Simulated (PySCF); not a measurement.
Isomers of C7H11FOSi, mass 158.056 u with the commonest isotopes. Computed with PBE0/pcSseg-1 in PySCF (dipole) on a GFN2-xTB geometry, gas phase. One conformer each, none proved a minimum here; rigid rotors.

Task: Order these by out-of-plane moment Σ m c² = (Ia + Ib − Ic)/2, largest first.
A. `[CH2:1]=[C:2]([CH3:3])[C:4]1=[C:5]([F:6])[Si@@H:7]([O:8][CH3:9])[CH2:10]1` with C1–C2–C4–C5 -179°, C5–Si7–O8–C9 -92°
B. `[CH2:1]=[C:2](/[CH:3]=[CH:4]\[O:5]/[CH:6]=[CH:7]/[F:8])[SiH2:9][CH3:10]` with C1–C2–C3–C4 173°, C3–C4–O5–C6 157°, C4–O5–C6–C7 -13°, C1–C2–Si9–C10 8°
C. `[CH2:1]=[CH:2][CH2:3][C@@H:4]1[C:5](=[CH2:6])[C@H:7]1[O:8][SiH2:9][F:10]` with C1–C2–C3–C4 -8°, C2–C3–C4–C5 151°, C5–C7–O8–Si9 -79°, C7–O8–Si9–F10 -63°
D. `[CH2:1]=[C:2]1[C@@H:3]([O:4][SiH2:5][F:6])[C@@H:7]1[CH:8]1[CH2:9][CH2:10]1` with C2–C3–O4–Si5 146°, C3–O4–Si5–F6 64°, C3–C7–C8–C9 -127°
E. `[CH2:1]=[C:2]([CH3:3])[C@@H:4]1[C:5](=[CH2:6])[C@@H:7]1[O:8][SiH2:9][F:10]` with C1–C2–C4–C5 -17°, C5–C7–O8–Si9 -34°, C7–O8–Si9–F10 164°
F. `[CH2:1]=[CH:2][Si@H:3](/[CH:4]=[CH:5]\[CH:6]=[CH:7]\[F:8])[O:9][CH3:10]` with C1–C2–Si3–C4 96°, C2–Si3–C4–C5 63°, C4–C5–C6–C7 -179°, C2–Si3–O9–C10 -64°

Result: E (99.03 u·Å²), D (52.10 u·Å²), F (51.66 u·Å²), C (42.05 u·Å²), A (36.36 u·Å²), B (20.71 u·Å²).

Task: Order these by radius of gyration √(Σ m r²/M), smallest first.
A. `[CH2:1]=[CH:2][Si@H:3](/[CH:4]=[CH:5]\[CH:6]=[CH:7]\[F:8])[O:9][CH3:10]` with C1–C2–Si3–C4 96°, C2–Si3–C4–C5 63°, C4–C5–C6–C7 -179°, C2–Si3–O9–C10 -64°
B. `[CH2:1]=[C:2](/[CH:3]=[CH:4]\[O:5]/[CH:6]=[CH:7]/[F:8])[SiH2:9][CH3:10]` with C1–C2–C3–C4 173°, C3–C4–O5–C6 157°, C4–O5–C6–C7 -13°, C1–C2–Si9–C10 8°
C. `[CH2:1]=[C:2]1[C@@H:3]([O:4][SiH2:5][F:6])[C@@H:7]1[CH:8]1[CH2:9][CH2:10]1` with C2–C3–O4–Si5 146°, C3–O4–Si5–F6 64°, C3–C7–C8–C9 -127°
D. `[CH2:1]=[C:2]([CH3:3])[C@@H:4]1[C:5](=[CH2:6])[C@@H:7]1[O:8][SiH2:9][F:10]` with C1–C2–C4–C5 -17°, C5–C7–O8–Si9 -34°, C7–O8–Si9–F10 164°
E. `[CH2:1]=[C:2]([CH3:3])[C:4]1=[C:5]([F:6])[Si@@H:7]([O:8][CH3:9])[CH2:10]1` with C1–C2–C4–C5 -179°, C5–Si7–O8–C9 -92°

Result: D (2.280 Å), E (2.479 Å), C (2.594 Å), B (2.751 Å), A (2.802 Å).

Task: Order these by dipole moment, smallest first.
A. `[CH2:1]=[CH:2][Si@H:3](/[CH:4]=[CH:5]\[CH:6]=[CH:7]\[F:8])[O:9][CH3:10]` with C1–C2–Si3–C4 96°, C2–Si3–C4–C5 63°, C4–C5–C6–C7 -179°, C2–Si3–O9–C10 -64°
B. `[CH2:1]=[C:2]([CH3:3])[C:4]1=[C:5]([F:6])[Si@@H:7]([O:8][CH3:9])[CH2:10]1` with C1–C2–C4–C5 -179°, C5–Si7–O8–C9 -92°
C. `[CH2:1]=[C:2]1[C@@H:3]([O:4][SiH2:5][F:6])[C@@H:7]1[CH:8]1[CH2:9][CH2:10]1` with C2–C3–O4–Si5 146°, C3–O4–Si5–F6 64°, C3–C7–C8–C9 -127°
D. `[CH2:1]=[C:2]([CH3:3])[C@@H:4]1[C:5](=[CH2:6])[C@@H:7]1[O:8][SiH2:9][F:10]` with C1–C2–C4–C5 -17°, C5–C7–O8–Si9 -34°, C7–O8–Si9–F10 164°

Result: A (1.12 D), B (1.54 D), C (1.93 D), D (3.12 D).

| SMILES | point group | Ia (u·Å²) | Ib (u·Å²) | Ic (u·Å²) | κ | μa (D) | μb (D) | μc (D) |
| --- | --- | --- | --- | --- | --- | --- | --- | --- |
| C=C[Si@H](/C=C\C=C\F)OC | C1 | 236.78 | 1055.85 | 1189.30 | -0.94 | 0.98 | 0.04 | 0.53 |
| C=C(C)C1=C(F)[Si@@H](OC)C1 | C1 | 223.96 | 783.59 | 934.84 | -0.88 | 1.46 | 0.44 | 0.20 |
| C=C(C)[C@@H]1C(=C)[C@@H]1O[SiH2]F | C1 | 349.90 | 571.02 | 722.86 | -0.50 | 3.09 | 0.17 | 0.40 |
| C=C1[C@@H](O[SiH2]F)[C@@H]1C1CC1 | C1 | 244.87 | 870.80 | 1011.47 | -0.90 | 1.60 | 0.06 | 1.08 |
| C=CC[C@@H]1C(=C)[C@H]1O[SiH2]F | C1 | 311.68 | 788.63 | 1016.21 | -0.74 | 1.18 | 1.51 | 0.53 |
| C=C(/C=C\O/C=C/F)[SiH2]C | C1 | 231.08 | 985.94 | 1175.60 | -0.91 | 0.57 | 1.49 | 0.23 |

Timing: 6 timed runs behind this (PBE0/pcSseg-1 NMR shielding; inputs of 21 atoms) took 70 s to 2 min of wall time each (median 1.7 min), on one thread of various Arm Neoverse and Intel Xeon processors. The hosts were shared with other jobs.
